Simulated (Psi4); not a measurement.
C5H5Tl, singlet, at the geometry of the source list (core potentials on Tl); Psi4 with BLYP/def2-SVP.

Input for Psi4:
```
memory 2 GB

molecule {
0 1
  Tl    1.53740000    0.15470000   -1.58260000
  C     0.38200000   -1.04520000    0.47540000
  C    -0.63260000   -0.90450000   -0.49570000
  C    -0.91450000    0.47210000   -0.63620000
  C    -0.07470000    1.18170000    0.24900000
  C     0.72630000    0.24360000    0.93660000
  H     0.71050000   -1.97410000    0.90830000
  H    -1.20550000   -1.70820000   -0.92630000
  H    -1.73780000    0.88990000   -1.18940000
  H    -0.15210000    2.22960000    0.48190000
  H     1.36110000    0.46030000    1.77900000
}

set basis def2-svp

energy('blyp')
print_variables()
```

The log (banner, timings and long lists left out):

```
   => Loading Basis Set <=

    Name: DEF2-SVP
    Role: ORBITAL
    Keyword: BASIS

    !!!  WARNING: ECP capability is in beta. Please check occupations closely.  !!!

         ---------------------------------------------------------
                                   SCF
               by Justin Turney, Rob Parrish, Andy Simmonett
                          and Daniel G. A. Smith
                              RKS Reference
         ---------------------------------------------------------

  ==> Geometry <==

    Molecular point group: c1
    Full point group: C1

    Geometry (in Angstrom), charge = 0, multiplicity = 1:

       Center              X                  Y                   Z               Mass
    ------------   -----------------  -----------------  -----------------  -----------------
         TL           0.396961415882     0.039970048206    -0.408653054417   204.974427800000
         C           -0.758438584118    -1.159929951794     1.649346945583    12.000000000000
         C           -1.773038584118    -1.019229951794     0.678246945583    12.000000000000
         C           -2.054938584118     0.357370048206     0.537746945583    12.000000000000
         C           -1.215138584118     1.066970048206     1.422946945583    12.000000000000
         C           -0.414138584118     0.128870048206     2.110546945583    12.000000000000
         H           -0.429938584118    -2.088829951794     2.082246945583     1.007825032230
         H           -2.345938584118    -1.822929951794     0.247646945583     1.007825032230
         H           -2.878238584118     0.775170048206    -0.015453054417     1.007825032230
         H           -1.292538584118     2.114870048206     1.655846945583     1.007825032230
         H            0.220661415882     0.345570048206     2.952946945583     1.007825032230

  Running in c1 symmetry.

  Rotational constants: A =      0.14993  B =      0.05049  C =      0.05049 [cm^-1]
  Rotational constants: A =   4494.67936  B =   1513.70432  C =   1513.59539 [MHz]
  Nuclear repulsion =  291.756969064485418

  Charge       = 0
  Multiplicity = 1
  Electrons    = 56
  Nalpha       = 28
  Nbeta        = 28

  ==> Algorithm <==

  SCF Algorithm Type is DF.
  DIIS enabled.
  MOM disabled.
  Fractional occupation disabled.
  Guess Type is SAD.
  Energy threshold   = 1.00e-06
  Density threshold  = 1.00e-06
  Integral threshold = 1.00e-12

  ==> Primary Basis <==

  Basis Set: DEF2-SVP
    Blend: DEF2-SVP
    Number of shells: 55
    Number of basis functions: 121
    Number of Cartesian functions: 128
    Spherical Harmonics?: true
    Max angular momentum: 2

  Core potential: DEF2-SVP
    Number of shells: 4
    Number of ECP primitives: 26
    Number of ECP core electrons: 60
    Max angular momentum: 3

  ==> DFT Potential <==

   => LibXC <=

    Version 7.1.2
    S. Lehtola, C. Steigemann, M. J. T. Oliveira, and M. A. L. Marques,  SoftwareX 7, 1–5 (2018) (10.1016/j.softx.2017.11.002)

   => Composite Functional: BLYP <=

    BLYP GGA Exchange-Correlation Functional

    P.J. Stephens et. al., J. Phys. Chem., 98, 11623-11627, 1994
    B. Miehlich et. al., Chem. Phys. Lett., 157(3), 200-206 1989

    Deriv               =              1
    GGA                 =           TRUE
    Meta                =          FALSE

    Exchange Hybrid     =          FALSE
    MP2 Hybrid          =          FALSE

   => Exchange Functionals <=

    1.0000     XC_GGA_X_B88

   => Correlation Functionals <=

    1.0000     XC_GGA_C_LYP

   => LibXC Density Thresholds  <==

    XC_GGA_C_LYP:  1.00E-14
    XC_GGA_X_B88:  1.00E-15

   => Molecular Quadrature <=

    Radial Scheme          =       TREUTLER
    Pruning Scheme         =           NONE
    Nuclear Scheme         =       TREUTLER

    Blocking Scheme        =         OCTREE
    BS radius alpha        =              1
    Pruning alpha          =              1
    Radial Points          =             75
    Spherical Points       =            302
    Total Points           =         232746
    Total Blocks           =           1759
    Max Points             =            256
    Max Functions          =            121
    Weights Tolerance      =       1.00E-15

   => Loading Basis Set <=

    Name: (DEF2-SVP AUX)
    Role: JKFIT
    Keyword: DF_BASIS_SCF

  ==> Integral Setup <==

  SCF_SUBTYPE=INCORE selected. In-core MEM_DF algorithm will be used.
  Using in-core AOs.

  ==> MemDFJK: Density-Fitted J/K Matrices <==

    J tasked:                   Yes
    K tasked:                    No
    wK tasked:                   No
    Algorithm:                 Core
    Schwarz Cutoff:           1E-12
    Mask sparsity (%):       0.2732
    Fitting Condition:        1E-10

   => Auxiliary Basis Set <=

  Basis Set: (DEF2-SVP AUX)
    Blend: DEF2-UNIVERSAL-JKFIT
    Number of shells: 208
    Number of basis functions: 716
    Number of Cartesian functions: 906
    Spherical Harmonics?: true
    Max angular momentum: 6

  Minimum eigenvalue in the overlap matrix is 8.2406853775E-04.
  Reciprocal condition number of the overlap matrix is 1.1413817045E-04.
    Using symmetric orthogonalization.

  ==> Pre-Iterations <==

  SCF Guess: Superposition of Atomic Densities via on-the-fly atomic UHF (no occupation information).

   -------------------------
    Irrep   Nso     Nmo
   -------------------------
     A        121     121
   -------------------------
    Total     121     121
   -------------------------

  ==> Iterations <==

                           Total Energy        Delta E     RMS |[F,P]|

   @DF-RKS iter SAD:  -364.95543989502966   -3.64955e+02   0.00000e+00
   @DF-RKS iter   1:  -365.02872143047068   -7.32815e-02   9.14447e-03 DIIS/ADIIS
   @DF-RKS iter   2:  -359.86190754851401    5.16681e+00   2.37005e-02 DIIS/ADIIS
   @DF-RKS iter   3:  -365.73590247594689   -5.87399e+00   2.56960e-03 DIIS/ADIIS
   @DF-RKS iter   4:  -365.74500490945843   -9.10243e-03   2.24615e-03 DIIS/ADIIS
   @DF-RKS iter   5:  -365.80235456360549   -5.73497e-02   3.27664e-04 DIIS/ADIIS
   @DF-RKS iter   6:  -365.80305875523254   -7.04192e-04   2.31801e-04 DIIS/ADIIS
   @DF-RKS iter   7:  -365.80344827121309   -3.89516e-04   9.25602e-05 DIIS
   @DF-RKS iter   8:  -365.80352235040897   -7.40792e-05   1.22035e-05 DIIS
   @DF-RKS iter   9:  -365.80352399334964   -1.64294e-06   5.37889e-06 DIIS
   @DF-RKS iter  10:  -365.80352422035986   -2.27010e-07   7.83199e-07 DIIS
  Energy and wave function converged.

  ==> Post-Iterations <==

   Electrons on quadrature grid:
      Ntotal   =   55.9999604299 ; deviation = -3.957e-05

    Orbital Energies [Eh]
    ---------------------

    Doubly Occupied:

[...]
      28A     -0.190868

    Virtual:

[...]
    Final Occupation by Irrep:
              A
    DOCC [    28 ]
    NA   [    28 ]
    NB   [    28 ]

  @DF-RKS Final Energy:  -365.80352422035986

   => Energetics <=

    Nuclear Repulsion Energy =            291.7569690644854177
    One-Electron Energy =               -1141.3337029525548587
    Two-Electron Energy =                 527.6372474980030347
    DFT Exchange-Correlation Energy =     -43.8640378302935119
    Empirical Dispersion Energy =           0.0000000000000000
    VV10 Nonlocal Energy =                  0.0000000000000000
    Total Energy =                       -365.8035242203598614

Computation Completed

Properties will be evaluated at   0.000000,   0.000000,   0.000000 [a0]

Properties computed using the SCF density matrix

 Multipole Moments:

 ------------------------------------------------------------------------------------
     Multipole            Electronic (a.u.)      Nuclear  (a.u.)        Total (a.u.)
 ------------------------------------------------------------------------------------

 L = 1.  Multiply by 2.5417464519 to convert [e a0] to [Debye]
 Dipole X            :         67.6594525          -67.4329128            0.2265397
 Dipole Y            :          6.8119559           -6.7887982            0.0231577
 Dipole Z            :        -69.6516951           69.4181991           -0.2334960
 Magnitude           :                                                    0.3261547

 ------------------------------------------------------------------------------------

  Variable Map:
  ----------------------------------------------------------------------------
[...]
  Array Variable Map:
  ----------------------------------------------------------------------------
[...]
[...]
```
